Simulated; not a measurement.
Reactions of C₂H₆AlNSe, SMILES `CN=C[Se][AlH2]`.

Computed with an electronic-structure code on PBE0-D4/def2-TZVP structures; ΔE is electronic, products minus reactants. CCSD(T)/CBS is the MP2 limit (def2-TZVPP, def2-QZVPP) plus CCSD(T) − MP2 in def2-TZVPP, frozen cores. This one scheme is used for every species, atoms too. Double bonds are as drawn, so ΔE can hold a change between cis and trans. Functionals use def2-TZVPP. Open shells (•) are unrestricted, without spin–orbit coupling. Spin–orbit coupling would lower the free atoms: a little for Al, C; clearly for Se. For Se outer-core shells are correlated without core-valence functions, so the limit isn't a true one: a few kJ/mol of doubt a bond, and 10 to 20 or more in all where bonds break to atoms. Scalar relativity is left out up to krypton. Each species was taken in one conformer, which may not be the lowest. Close contacts that the SMILES don't draw, and that count in the energies: Al···F 1.99 Å in `[F][Al]([F])[S][AlH2]`; Al···F 2.01 Å in `FC[Se][AlH2]`.

```tsv
reaction	B2PLYP (kJ/mol)	HF/CBS(def2) (kJ/mol)	CCSD/CBS(def2) (kJ/mol)	CCSD(T)/CBS(def2) (kJ/mol)
`C/N=C\[Se][AlH2]` + H–F → `C/N=C\F` + `[AlH2][SeH]`	-6	-35	4	10
`C/N=C\[Se][AlH2]` + `C1N[SiH2]1` → `[AlH2][N]1C[SiH2]1` + `C/N=C/[SeH]`	-2	-12	4	8
`C/N=C\[Se][AlH2]` → Al• + 2 C• + 6 H• + N• + Se•	3741	2649	3717	3788
`C/N=C\[Se][AlH2]` + `[F][Al]([F])[SH]` → `[F][Al]([F])[S][AlH2]` + `C/N=C/[SeH]`	-24	-26	-25	-24
`C/N=C\[Se][AlH2]` + NH₃ → `[NH2][AlH2]` + `C/N=C/[SeH]`	15	6	22	26
`C/N=C\[Se][AlH2]` + CH₄ → `C/N=C\[Se]C` + `[AlH3]`	164	162	167	168
`C/N=C\[Se][AlH2]` + CH₄ → `C[Se][AlH2]` + `C=NC`	27	5	22	28
`C/N=C\[Se][AlH2]` + `N=C=O` → `O=C=[N][AlH2]` + `C/N=C/[SeH]`	-36	-59	-31	-25
`C/N=C\[Se][AlH2]` + fluoromethane → `FC[Se][AlH2]` + `C=NC`	13	2	6	9
`C/N=C\[Se][AlH2]` + `C[SeH]` → `C/N=C\[Se]C` + `[AlH2][SeH]`	-22	-22	-22	-22
```

Largest T1 diagnostic: 0.018, for Al•.

Wall-clock times of runs on species here (2 to 12 atoms): PBE0-D4/def2-TZVPP single point (21 runs), 0.15 to 4.7 s each on 2 to 4 threads; CCSD(T)/def2-QZVPP single point (8 runs), 0.75 to 77 s each on 2 threads, plus one NVIDIA H100 GPU for one of the runs; PBE0-D4/def2-TZVP relaxation (21 runs), 0.76 to 55 s each on 2 to 4 threads; PBE0-D4/def2-TZVP vibrational analysis (17 runs), 1.2 s to 2.5 min each on 2 threads. They ran on various AMD EPYC, Arm Neoverse and Intel Xeon processors (where recorded). Some hosts and some GPUs were shared, so the times are rough. The program was a development build.
